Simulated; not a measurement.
Sb V, 47 electrons, occupied as [Kr] 4d10 5s1. Calculated with a radial shooting solver on a logarithmic mesh with Libxc functionals: Dirac Kohn-Sham, exchange-only B88, spin-unpolarised, spherical densities, finite nucleus; Fermi nuclear charge, rms radius 4.6802 fm.

Radial electron density D(r) = 4 pi r^2 rho(r):

```
   r/bohr * D(r) (the largest magnitude, 84.2, reaches the edge; | marks zero)
 0.001487 | *
 0.001703 |  *
 0.001967 |   *
 0.002254 |   *
 0.002603 |     *
 0.002982 |      *
 0.003417 |       *
 0.003946 |          *
 0.004521 |            *
 0.005179 |              *
 0.005981 |                 *
 0.006853 |                     *
 0.007851 |                        *
 0.009067 |                            *
  0.01039 |                                *
    0.012 |                                    *
  0.01374 |                                       *
  0.01575 |                                         *
  0.01819 |                                          *
  0.02083 |                                           *
  0.02387 |                                          *
  0.02757 |                                        *
  0.03158 |                                      *
  0.03618 |                                     *
  0.04179 |                                     *
  0.04788 |                                       *
  0.05529 |                                          *
  0.06335 |                                               *
  0.07258 |                                                   *
  0.08382 |                                                      *
  0.09603 |                                                      *
     0.11 |                                                  *
   0.1271 |                                            *
   0.1456 |                                        *
   0.1681 |                                      *
   0.1926 |                                       *
   0.2207 |                                           *
   0.2548 |                                             *
    0.292 |                                           *
   0.3345 |                                    *
   0.3863 |                          *
   0.4426 |                  *
   0.5071 |              *
   0.5856 |             *
   0.6709 |               *
   0.7748 |               *
   0.8877 |              *
    1.017 |           *
    1.175 |       *
    1.346 |    *
    1.542 |  *
     1.78 | *
     2.04 |*
    2.337 *
    2.699 *
    3.092 *
    3.571 *
    4.091 *
    4.687 *
    5.413 *
```

D(r) has 4 maxima, at r = 0.0200, 0.0879, 0.257, 0.750 bohr, and minima at 0.0392, 0.168, 0.549 bohr, inside which lie 2.03, 11.19, 28.98 electrons.

Time and hardware: the calculation behind this took 0.11 s on one thread (processor not recorded).
